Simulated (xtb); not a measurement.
xtb input (GFN-FF):

```bash
xtb mol.xyz --gfnff --opt tight --chrg 0 --uhf 0
```
mol.xyz:
```
14

C     -2.32653072     0.74798490     0.51440015
C     -0.99584147     0.20445142     0.03612392
C      0.10455776     0.33359071     1.07669588
C      1.48163532    -0.10246654     0.62083965
Cl     2.10382692     0.93843578    -0.72351591
Cl    -1.19675307    -1.55296733    -0.42488940
H     -2.22548384     1.81376172     0.73427409
H     -3.09509829     0.62502617    -0.24697585
H     -2.65335249     0.23725868     1.42119477
H     -0.69121431     0.68786048    -0.88928550
H     -0.16426599    -0.26056415     1.95562302
H      0.14482037     1.37980131     1.39286985
H      1.47526749    -1.11997431     0.24077141
H      2.20614635    -0.01749628     1.42606096
```

End of the output:

```
         :::::::::::::::::::::::::::::::::::::::::::::::::::::
         ::                     SUMMARY                     ::
         :::::::::::::::::::::::::::::::::::::::::::::::::::::
         :: total energy              -1.841787104932 Eh    ::
         :: gradient norm              0.000156744526 Eh/a0 ::
         ::.................................................::
         :: bond energy               -1.917545022746 Eh    ::
         :: angle energy               0.001132895377 Eh    ::
         :: torsion energy             0.000080255927 Eh    ::
         :: repulsion energy           0.100862594600 Eh    ::
         :: electrostat energy        -0.015682375760 Eh    ::
         :: dispersion energy         -0.008650191167 Eh    ::
         :: HB energy                  0.000000000000 Eh    ::
         :: XB energy                  0.000000000000 Eh    ::
         :: bonded atm energy         -0.001985261163 Eh    ::
         :: external energy            0.000000000000 Eh    ::
         :: add. restraining           0.000000000000 Eh    ::
         :: total charge              -0.000000000000 e     ::
         :::::::::::::::::::::::::::::::::::::::::::::::::::::

           -------------------------------------------------
          |                Property Printout                |
           -------------------------------------------------

molecular dipole:
                 x           y           z       tot (Debye)
Note: The following floating-point exceptions are signalling: IEEE_UNDERFLOW_FLAG IEEE_DENORMAL
normal termination of xtb
 q only:       -0.469       0.367       0.755       2.444
           -------------------------------------------------
          |                Geometry Summary                 |
           -------------------------------------------------

      molecular mass/u    :      127.0123448
   center of mass at/Å    :        0.0351879      -0.0268615      -0.0554423
  moments of inertia/u·Å² :        0.1420115E+03   0.3987832E+03   0.4527076E+03
rotational constants/cm⁻¹ :        0.1187061E+00   0.4227267E-01   0.3723735E-01

 * 13 selected distances

     #   Z          #   Z                                           value/Å
     1   6 C        2   6 C                                       1.5127072
     2   6 C        3   6 C                                       1.5234040
     3   6 C        4   6 C                                       1.5137540
     4   6 C        5  17 Cl                                      1.7527265
     2   6 C        6  17 Cl                                      1.7653470 (max)
     1   6 C        7   1 H                                       1.0915361
     1   6 C        8   1 H                                       1.0911583
     1   6 C        9   1 H                                       1.0904442 (min)
     2   6 C       10   1 H                                       1.0997231
     3   6 C       11   1 H                                       1.0972547
     3   6 C       12   1 H                                       1.0972344
     4   6 C       13   1 H                                       1.0924128
     4   6 C       14   1 H                                       1.0930887

 * 3 distinct bonds (by element types)

   Z      Z             #   av. dist./Å        max./Å        min./Å
   1 H    6 C           8     1.0941065     1.0997231     1.0904442
   6 C    6 C           3     1.5166218     1.5234040     1.5127072
   6 C   17 Cl          2     1.7590368     1.7653470     1.7527265

optimized geometry written to: xtbopt.xyz

           -------------------------------------------------
          | TOTAL ENERGY               -1.841787104932 Eh   |
          | GRADIENT NORM               0.000156744526 Eh/α |
           -------------------------------------------------
########################################################################
[WARNING] Runtime exception occurred
-1- gfnff_setup: Could not read topology file.
########################################################################

------------------------------------------------------------------------
------------------------------------------------------------------------
 total:
 SCF:
 ANC optimizer:
```
